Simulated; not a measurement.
Reactions of ClFHIOTi, SMILES `[OH][Ti]([F])([Cl])[I]`.

Computed with an electronic-structure code on PBE0-D4/def2-TZVP structures; ΔE is electronic, products minus reactants. CBS: MP2 limit from def2 TZ/QZ plus the TZ coupled-cluster correction, frozen cores. This one scheme is used for every species. DFT in def2-TZVPP. def2 core potentials past Kr. For I, Se, Ti outer-core shells are correlated without core-valence functions, which leaves a few kJ/mol of doubt a bond. Scalar relativity is left out up to krypton. Each species was taken in one conformer, which may not be the lowest.

```json
{"reaction": "`[OH][Ti]([F])([Cl])[I]` + NH₃ → `[NH2][Ti]([OH])([F])[Cl]` + HI", "CCSD(T)/CBS(def2) (kcal/mol)": "16.4"}
{"reaction": "`[OH][Ti]([F])([Cl])[I]` + H–F → `[F][Ti]([F])([Cl])[I]` + H₂O", "CCSD(T)/CBS(def2) (kcal/mol)": "?"}
{"reaction": "`[OH][Ti]([F])([Cl])[I]` + `C[SeH]` → `C[Se][Ti]([OH])([F])[Cl]` + HI", "CCSD(T)/CBS(def2) (kcal/mol)": "?"}
{"reaction": "`[OH][Ti]([F])([Cl])[I]` + `C[Se]C(C)=O` → `C[Se][Ti]([OH])([F])[Cl]` + `CC(=O)I`", "CCSD(T)/CBS(def2) (kcal/mol)": "8.5"}
{"reaction": "`[OH][Ti]([F])([Cl])[I]` + H₂O → `[OH][Ti]([OH])([F])[Cl]` + HI", "CCSD(T)/CBS(def2) (kcal/mol)": "5.3"}
{"reaction": "`[OH][Ti]([F])([Cl])[I]` + H₂S → `[OH][Ti]([F])([SH])[Cl]` + HI", "CCSD(T)/CBS(def2) (kcal/mol)": "11.6"}
{"reaction": "`[OH][Ti]([F])([Cl])[I]` + H₂O → `[OH][Ti]([OH])([F])[I]` + HCl", "CCSD(T)/CBS(def2) (kcal/mol)": "6.2"}
{"reaction": "`[OH][Ti]([F])([Cl])[I]` + `F[Si]S` → `[F][Ti]([F])([Cl])[I]` + `O[Si]S`", "CCSD(T)/CBS(def2) (kcal/mol)": "?"}
{"reaction": "`[OH][Ti]([F])([Cl])[I]` + HCl → `[OH][Ti]([F])([Cl])[Cl]` + HI", "CCSD(T)/CBS(def2) (kcal/mol)": "-0.6"}
{"reaction": "`[OH][Ti]([F])([Cl])[I]` + `CC1=CC(C(F)(F)F)=[O+][Ti-]([OH])([OH])([OH])[O]1` → `CC1=CC(C(F)(F)F)=[O+][Ti-]([OH])([F])([Cl])[O]1` + `[OH][Ti]([OH])([OH])[I]`", "CCSD(T)/CBS(def2) (kcal/mol)": "-1.7"}
```

**Question.** Fill in the missing values. (An estimate is asked.)

**Answer.** The calculation gave: `[OH][Ti]([F])([Cl])[I]` + H–F → `[F][Ti]([F])([Cl])[I]` + H₂O: -6.7 kcal/mol; `[OH][Ti]([F])([Cl])[I]` + `C[SeH]` → `C[Se][Ti]([OH])([F])[Cl]` + HI: +7.8 kcal/mol; `[OH][Ti]([F])([Cl])[I]` + `F[Si]S` → `[F][Ti]([F])([Cl])[I]` + `O[Si]S`: +1.9 kcal/mol.

Largest T1 diagnostic: 0.025, for `[OH][Ti]([F])([SH])[Cl]`, so its coupled-cluster energy is less sure.

Wall-clock times of runs on species here (2 to 21 atoms): PBE0-D4/def2-TZVPP single point (22 runs), 0.15 to 7.5 s each on 2 to 11 threads, plus one NVIDIA H100 GPU for 4 of the runs; CCSD(T)/def2-TZVPP single point (22 runs), 0.25 s to 6.2 min each on 2 to 11 threads, plus one NVIDIA H100 GPU for 5 of the runs; PBE0-D4/def2-TZVP relaxation (22 runs), 0.6 to 59 s each on 2 to 11 threads, plus one NVIDIA H100 GPU for 5 of the runs; PBE0-D4/def2-TZVP vibrational analysis (17 runs), 0.8 s to 2.3 min each on 2 to 4 threads, plus one NVIDIA H100 GPU for one of the runs. They ran on various AMD EPYC, Arm Neoverse and Intel Xeon processors (where recorded). Some hosts and some GPUs were shared with other jobs. The program was a development build.
